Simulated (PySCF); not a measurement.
C6H4Cl, charge +1, singlet, at a GFN2-xTB geometry (a state made from the parent by changing its charge); CCSD/STO-3G in PySCF.

Starting point, a job that works:

Input for PySCF:
```python
from pyscf import gto, scf, cc

mol = gto.Mole()
mol.atom = '''
    Cl    1.93825069    1.04882747    0.02645322
    C     0.45458217    0.24089651    0.00614659
    C     0.46445102   -1.19249117   -0.00999275
    C    -0.76461497   -1.66688391   -0.02461017
    C    -2.01873151   -1.25018804   -0.02933668
    C    -1.96135740    0.16892572   -0.01285265
    C    -0.78457867    0.88006295    0.00404910
    H     1.38960991   -1.74343539   -0.00926089
    H    -2.94210276   -1.79994508   -0.04250556
    H    -2.92020087    0.67064053   -0.01439491
    H    -0.81607190    1.96074060    0.01603603
'''
mol.basis = 'sto-3g'
mol.charge = 1
mol.verbose = 4
mol.build()

mf = scf.RHF(mol)
mf.kernel()

mycc = cc.CCSD(mf)
mycc.kernel()
print('E(CCSD) = %.10f' % mycc.e_tot)
mf.analyze()
```

It converges to -681.38981 Eh.

Edit:
```diff
-    H     1.38960991   -1.74343539   -0.00926089
+H     0.74199869   -1.35777444   -0.00977319
```

Predict the outcome of the edited job.

Atom 8 was placed far too close to atom 3. The run ends without an error, but with the wrong result: -678.23655 Eh against -681.38981 Eh for the correct input (3.15 Eh). Signs: nuclear repulsion 317.37 Eh in place of 308.47 Eh.

Edit:
```diff
 mycc = cc.CCSD(mf)
+mycc.max_cycle = 3
 mycc.kernel()
```

Predict the outcome of the edited job.

mycc.max_cycle is too small. The run doesn't converge: `CCSD not converged`.

Edit:
```diff
+H     1.38960991   -1.74343539   -0.00926089
```

What does the program do after this edit?

The line of atom 8 was pasted twice. The program stops before any SCF cycle: `RuntimeError: Electron number 57 and spin 0 are not consistent`.

Edit:
```diff
 mf = scf.RHF(mol)
+mf.max_cycle = 3
 mf.kernel()
```

What does the program do after this edit?

max_cycle is too small for the SCF. The run doesn't converge: `SCF not converged.`.
